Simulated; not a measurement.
Q: These are the eigenvalues of the occupied orbitals of an atom or ion with whole-number occupations (Ry). Method: Dirac Kohn-Sham, PBE, spin-unpolarised, spherical densities, finite nucleus; Fermi nuclear charge, rms radius of each element as measured or else 0.836 A^(1/3) + 0.57 fm; computed with a radial shooting solver on a logarithmic mesh with Libxc functionals.

orbital  eigenvalue
1s1/2     -11819.78
2s1/2     -2741.990
2p1/2     -2680.899
2p3/2     -2172.729
3s1/2     -1059.574
3p1/2     -1035.158
3p3/2     -900.4605
3d3/2     -868.3182

Which element is it, and in what charge state? The configuration may be excited. Open shells, if any, fill j = l - 1/2 first.

A: Z = 103, lawrencium, charge +83: Lr83+ in [Ar] 3d2. The list shows which subshells hold electrons but not how many an open one holds; the 1s level, -5909.9 hartree, gives Z - s = 108.7 by -(Z - s)^2/2, which with screening and relativity narrows Z to a few neighbours, and the depths of the outer levels then fix element, charge and occupations together.

Run time: the calculation behind this needed 0.07 s of wall time on one thread (processor not recorded).
